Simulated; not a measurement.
Results at the PBE0-D4/def2-TZVP geometry: HOMO–LUMO gap (ωB97M-V/def2-TZVPP) 11.18 eV; size of the dipole moment (PBE/def2-TZVPP) 1.93 D; HOMO energy (PBE/def2-TZVPP) -5.98 eV.

Each molecule was computed in one conformer, which needn't be the lowest.

Task: Which molecule gave them?
A. `[OH][AlH][CH2]N[SiH3]`
B. `[NH2][Al]([OH])[CH2][SiH3]`
C. `C[S][SbH2]`
D. `[SeH][SiH]1BO1`

Result: B. The others give `C[S][SbH2]`: 9.55, 1.67, -5.50; `[SeH][SiH]1BO1`: 9.87, 0.94, -5.94; `[OH][AlH][CH2]N[SiH3]`: 10.36, 3.13, -5.66.

Wall-clock times of runs on species here: PBE0-D4/def2-TZVP vibrational analysis (3 runs), 1.8 to 3.4 min each. They ran on 2 to 4 threads of Arm Neoverse V1 or Arm Neoverse V2. Shared hosts; development build.
